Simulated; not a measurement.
Reactions of `[OH][Al]([Cl])[SiH2]Cl`.

Calculated with an electronic-structure code (gas phase, PBE0-D4/def2-TZVP geometries, no zero-point term in ΔE). CBS: MP2 limit from def2 TZ/QZ plus the TZ coupled-cluster correction, frozen cores. This one scheme is used for every species. DFT in def2-TZVPP. For Ge outer-core shells are correlated without core-valence functions, which leaves a few kJ/mol of doubt a bond. Scalar relativity is left out up to krypton. One conformer a species, not always the lowest.

```tsv
reaction	CCSD(T)/CBS(def2) (kJ/mol)
`[OH][Al]([Cl])[SiH2]Cl` + `N[SiH2]F` → `F[SiH2]N[SiH2]Cl` + `[OH][AlH][Cl]`	-65
`[OH][Al]([Cl])[SiH2]Cl` + `C[NH][GeH2][Cl]` → `C[N]([SiH2]Cl)[GeH2][Cl]` + `[OH][AlH][Cl]`	-69
`[OH][Al]([Cl])[SiH2]Cl` + HCl → `Cl[SiH2]Cl` + `[OH][AlH][Cl]`	-94
`[OH][Al]([Cl])[SiH2]Cl` + `F[Si](S)(Cl)Cl` → `F[Si](Cl)(Cl)S[SiH2]Cl` + `[OH][AlH][Cl]`	?
`[OH][Al]([Cl])[SiH2]Cl` + `[NH2][GeH3]` → `Cl[SiH2][NH][GeH3]` + `[OH][AlH][Cl]`	-76
```

(1) Fill in the missing values. (An estimate is asked.)

Largest T1 diagnostic: 0.011, for `[OH][Al]([Cl])[SiH2]Cl`.

Results:

(1) The program gave: `[OH][Al]([Cl])[SiH2]Cl` + `F[Si](S)(Cl)Cl` → `F[Si](Cl)(Cl)S[SiH2]Cl` + `[OH][AlH][Cl]`: -63.8 kJ/mol.

Wall times of runs on species here: PBE0-D4/def2-TZVP vibrational analysis (9 runs), 1.5 s to 2.3 min each. They ran on 2 to 4 threads of Arm Neoverse V1 or Intel Xeon at 2.8 GHz (where recorded). Some shared hosts; development build.
